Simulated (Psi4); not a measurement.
CH$_{4}$N (SMILES C[NH-]), charge -1, singlet, geometry from GFN2-xTB (a gas-phase anion, which may not be bound at this level); CCSD/3-21G in Psi4.

Starting point, a job that works:

The Psi4 input:
```
memory 2 GB

molecule {
-1 1
C     0.03918329    0.57726037    0.02256172
N     0.01386466   -0.79320152    0.08399166
H    -0.98685864    1.16240067    0.02218520
H    -0.49443487   -1.14362403   -0.75261679
H     0.57583997    0.97766943    0.90352376
H     0.57330122    1.09240237   -0.89640406
}

set {
  basis 3-21g
}

energy('ccsd')
print_variables()
```

It converges to -94.18838 Eh.

Edit:
```diff
 molecule {
--1 1
+1 -1
```

Q: Predict the outcome of the edited job.

A: Charge and multiplicity are swapped. The program stops before any SCF cycle: `qcelemental.exceptions.MoleculeFormatError: Unprocessable Molecule remnants under [psi4, xyz, xyz+, psi4+]:`.

Edit:
```diff
-memory 2 GB
+memory 2 MB
```

Q: What happens when this is run?

A: The memory is far too small. The program stops before any SCF cycle: `psi4.driver.p4util.exceptions.ValidationError: set_memory(): Requested 1.91 MiB (2.0 MB); minimum 250 MiB (263 MB). Please, sir, I want some more.`.

Edit:
```diff
   basis 3-21g
+  docc [10, 1]
 }
```

Q: What does the program do after this edit?

A: docc doesn't fit the electrons and irreps. The program stops before any SCF cycle: `Fatal Error: Input DOCC array has the wrong dimensions`.

Edit:
```diff
-set {
-  basis 3-21g
-}
+set basis 3-21g
+set ccenergy maxiter 3
```

Q: What does the program do after this edit?

A: The coupled-cluster iterations are capped too low. The run stops with an error: `Fatal Error: Coupled Cluster wave function not converged.`.
